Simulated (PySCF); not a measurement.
Compound: (H2In-mu-NMe2)2, C4H16In2N2.
Structure used (PBE0-D3(BJ)/def2-SVP), in Å, numbered top down from 1:
```xyz
24
C4H16In2N2 angstrom
In     0.600    1.505    0.239
H     -0.156    2.391    1.517
H      1.892    1.945   -0.821
N      1.007   -0.569    1.001
C      0.781   -0.702    2.435
C      2.335   -1.055    0.649
In    -0.621   -1.503   -0.234
H     -1.914   -1.930    0.831
H      0.131   -2.400   -1.506
N     -1.020    0.570   -1.003
C     -2.351    1.057   -0.662
C     -0.786    0.698   -2.436
H      0.851   -1.757    2.765
H      1.525   -0.129    3.021
H     -0.217   -0.331    2.710
H      2.515   -0.953   -0.432
H      2.464   -2.122    0.911
H      3.130   -0.493    1.175
H     -2.536    0.964    0.419
H     -3.142    0.488   -1.187
H     -2.480    2.121   -0.935
H     -1.522    0.118   -3.025
H     -0.860    1.751   -2.771
H      0.217    0.333   -2.703
```

Method used: PySCF 2.14.0, PBE0-D3(BJ)/def2-SVP geometry optimisation, gas phase, def2 core potentials past Kr.

(1) Which atoms are bound to In1, and at what distances?

(2) List the angles at In1.

(3) Describe the arrangement about In1 in numbers.

(4) What are the other bond lengths?

(5) Give some angles away from the centre.

(6) What are the rotational constants (commonest isotopes, rigid rotor)?

Results:

(1) 4 atoms: H3 1.729 Å, H2 1.729 Å, N10 2.246 Å, N4 2.247 Å. The nearest atom not counted as bound is C11, at 3.12 Å (others tie with it).

(2) 
| angle | degrees | distance of the outer atoms (Å) |
| --- | --- | --- |
| H2–In1–H3 | 130.6 | 3.14 |
| H3–In1–N4 | 107.9 | 3.23 |
| H2–In1–N10 | 107.9 | 3.23 |
| H3–In1–N10 | 107.8 | 3.23 |
| H2–In1–N4 | 107.6 | 3.22 |
| N4–In1–N10 | 86.2 | 3.07 |

(3) Angles from 86.2° to 130.6°; τ4 = (360° − α − β)/141° = 0.86 with α and β the two widest (0 for a square, 1 for a tetrahedron).

(4) N4–C5 and 3 like bonds 1.458 Å; C5–H13 and 11 like bonds 1.105 Å.

(5) In1–N4–C5 113.0°, In1–N4–In7 93.8°, C5–N4–C6 110.4°.

(6) A = 953.9, B = 668.4, C = 473.2 MHz: an asymmetric top.

Point group: D2h (every atom within 0.08 Å of its image). Charge 0, singlet. Not checked by PBE0-D3(BJ)/def2-SVP frequencies.

Time: 6.3 min wall; peak memory 1.4 GiB. Hardware: one thread of an Arm Neoverse V1, no GPU (shared host). This is the geometry optimisation.

One conformer stands for the species.
